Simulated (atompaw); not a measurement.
# Ge (Z = 32): PAW (atompaw) pseudisation with PBE, scalar-relativistic reference atom.

The input file (atompaw 4.2.0.5):

```
Ge 32
GGA-PBE scalarrelativistic loggrid 1500 logderivrange -3 5 201
4 4 3 0 0 0
4 1 1
0 0 0
c
c
c
v
c
c
v
c
2
2.45 2.20 2.25 2.15
y
2.6
n
y
3
n
y
0.5
n
custom polynom vanderbiltortho sinc
3 0.5 vpsmatchnc
1.80
2.45
2.45
2.45
2.45
PWSCFOUT
UPFDX 0.0125d0 UPFXMIN -7.d0 UPFZMESH 32.d0
END
```

Command:

```bash
atompaw < Ge.input > Ge.log
```

Output (summary file):

```
Completed calculations for Ge (AE)

 Exchange-correlation type: GGA, Perdew-Burke-Ernzerhof

 Radial integration grid is logarithmic
 r0 =   2.6318935E-04 h =   8.4220592E-03   n =      1500 rmax =   8.0000000E+01

 Scalar relativistic calculation

 AEatom converged in  31 iterations
   nz     =  32.00
   delta  =       8.303565609826E-17

 All Electron Orbital energies:
  n  l      occupancy      energy
  1  0      2.0000000E+00 -8.0630123E+02
  2  0      2.0000000E+00 -1.0148932E+02
  3  0      2.0000000E+00 -1.3047247E+01
  4  0      2.0000000E+00 -1.4596086E+00
  2  1      6.0000000E+00 -8.8768652E+01
  3  1      6.0000000E+00 -9.1613994E+00
  4  1      1.0000000E+00 -8.2630483E-01
  3  2      1.0000000E+01 -2.8163792E+00

 Total energy
   Total                    :    -4197.11923603894502

 ---
 Completed calculations for Ge (SC)

 Exchange-correlation type: GGA, Perdew-Burke-Ernzerhof

 Radial integration grid is logarithmic
 r0 =   2.6318935E-04 h =   8.4220592E-03   n =      1500 rmax =   8.0000000E+01

 Scalar relativistic calculation

 SCatom converged in   1 iterations
   nz     =  32.00
   delta  =       3.490622706888E-18

 Valence Electron Orbital energies:
  n  l      occupancy      energy
   4  0      2.0000000E+00 -1.4596086E+00
   4  1      1.0000000E+00 -8.2630483E-01

 Total energy
   Total                    :    -4197.11923603873856
   Valence                  :     -163.26356040438674

 PAW parameters:
       lmax =            2
         rc =    2.4685053845699652
        irc =         1087
   rc_shape =    2.2124793265498206
    rc_vloc =    2.2500666978607997
    rc_core =    2.1572721551292826
   Vloc: VPS match (norm-conservation) with l= 3;e=   5.0000E-01
   Projector type: polynomial pseudization + Vanderbilt ortho.
   Sinc^2 compensation charge shape zeroed at   2.2125E+00

 Number of basis functions     5
 No.   n  nodes  l      Energy         Cp coeff         Occ
  1    4    3    0   -0.1459609E+01 -0.2348431E+02  0.2000000E+01
  2  999    4    0    0.2600000E+01 -0.1633234E+01  0.0000000E+00
  3    4    2    1   -0.8263048E+00  0.2590417E+02  0.1000000E+01
  4  999    3    1    0.3000000E+01  0.2888745E+01  0.0000000E+00
  5  999    1    2    0.5000000E+00  0.2428627E+01  0.0000000E+00

 Eigenvalues of overlap operator (in the basis of projectors):
    1        4.35991495E-02
    2        5.74729073E-01
    3        8.84076844E+00
    4        2.44432871E+01
    5        1.01633637E+03

 Orbital leakage outside PAW augmentation regions
   orb  is_core?  %out_of_sphere
   1 0    T           0.00
   2 0    T           0.00
   3 0    T           0.00
   4 0    F          24.58
   2 1    T           0.00
   3 1    T           0.00
   4 1    F          47.36
   3 2    T           0.26

 Summary of PAW energies
   Total valence energy     :   -163.26356565279141
   Smooth energy            :      3.43240402240223
   One center               :   -166.69596967519365
   Smooth kinetic           :      2.14355287449180
   Vloc energy              :     -1.43627384674329
   Smooth exch-corr         :     -2.34326218997764
   One-center xc            :   -156.21003111065582
```

Note: ghost state, extra bound levels that the all-electron valence spectrum of the same l lacks: s at -100.6 eV. A true bound ghost makes a file unfit for plane-wave use.

The run took about 4.6 s on one core of a shared server CPU.
